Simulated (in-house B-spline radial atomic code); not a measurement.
Removing one electron from Ra LXXVII (Ra76+)

Closed shell [Ne] 3s2. Computed with an all-electron radial atomic-structure program (B-spline basis): Koopmans values of Dirac-Hartree-Fock plus a diagonal self-energy, in second order or with its direct term screened (direct RPA, with the hole-particle interaction, or full time-dependent Hartree-Fock), linearised in energy; no-pair Dirac-Coulomb Hamiltonian, finite nucleus. Shifts add to the Koopmans value (the ΔSCF shift is orbital relaxation alone); the final value takes TDHF screening with Breit and QED.

Command:
```bash
python run_mb.py task.json out
```
Settings (nuclear radius in fm, box in bohr, cutoff in hartree):
```
basis_form          2
Z                   88
core_configuration  [Ne] 3s2
rms_radius          5.7211
mass_number         226
speed_of_light      137.036
box_radius          1.903
lmax                7
intervals           55
virtual_cutoff      30976.0
```

Cost of the run: 3 s on 1 thread of Arm Neoverse V1 (shared host).

Energies in eV:

```csv
subshell,Koopmans,ΔSCF shift,second order,direct RPA,hole-particle,TDHF,Breit + QED,final
3s1/2,10742.06,-0.274,?,?,?,?,?,?
```

Q: What does the self-energy do to 3s1/2?

A: It shifts the removal energy by 3.909 eV in second order, 3.201 with direct RPA, 3.664 with the hole-particle term and 3.804 with TDHF screening (quasi-particle weight 0.997); Breit and QED add -22.238 eV. The final value is 10723.63 eV, against 10720 ± 110 eV (NIST, tabulated theory).
